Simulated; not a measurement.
Relaxation of CH4AlClFNO (10 atoms, charge 0, multiplicity 1), to a largest force component of 0.015 eV/Å in at most 40 steps.

Computed with RKS r2SCAN-D4/def2-SVP.

```xyz
10
Properties=species:S:1:pos:R:3
N -0.524 -1.323 0.595
C 0.354 -0.336 -0.026
O 1.355 -0.047 0.869
F 0.959 -0.870 -1.190
Al -0.619 1.354 -0.500
Cl -1.612 2.539 1.114
H -1.244 -1.565 -0.136
H 0.000 -2.123 0.832
H 2.095 0.454 0.419
H -0.681 1.865 -1.973
```

**Question.** Where does it end, and by what steps?

**Answer.** The run ended unconverged. After 39 steps the energy has fallen by 1.722 eV; H9 moved furthest, 1.65 Å. Parted: C2–O3 (1.37 → 2.92 Å). Joined: O3–Al5 (2.78 → 1.72 Å).

| step | energy less start (eV) | largest force component (eV/Å) | accepted |
| --- | --- | --- | --- |
| 0 | 0.0000 | 2.471 | yes |
| 2 | -0.3151 | 0.302 | yes |
| 4 | -0.3248 | 0.075 | yes |
| 6 | -0.3270 | 0.055 | yes |
| 8 | -0.3282 | 0.084 | yes |
| 10 | -0.3298 | 0.696 | yes |
| 12 | -0.3703 | 0.351 | yes |
| 14 | -0.4147 | 0.366 | yes |
| 16 | -0.4707 | 0.339 | yes |
| 18 | -0.5006 | 1.254 | no |
| 20 | -0.6081 | 0.385 | yes |
| 22 | -0.6595 | 0.424 | yes |
| 24 | -0.7166 | 2.019 | yes |
| 26 | -1.0323 | 3.158 | yes |
| 28 | -1.3641 | 1.499 | yes |
| 30 | -1.5738 | 0.755 | yes |
| 32 | -1.6815 | 0.680 | yes |
| 34 | -1.7027 | 0.237 | yes |
| 36 | -1.7105 | 0.695 | no |
| 38 | -1.7200 | 0.162 | yes |
| 39 | -1.7216 | 0.443 | yes |

```xyz
10
Properties=species:S:1:pos:R:3
N -0.795 -1.595 0.271
C 0.049 -0.910 -0.432
O 1.640 1.317 0.572
F 0.819 -1.648 -1.200
Al 0.140 1.199 -0.268
Cl -1.631 1.278 1.040
H -1.422 -1.033 0.869
H -0.851 -2.617 0.246
H 2.213 2.088 0.598
H -0.079 1.869 -1.695
```

The run took 110 s on 2 threads of AMD EPYC 9R14 (Zen 4) (shared host), peak memory 0.26 GiB.
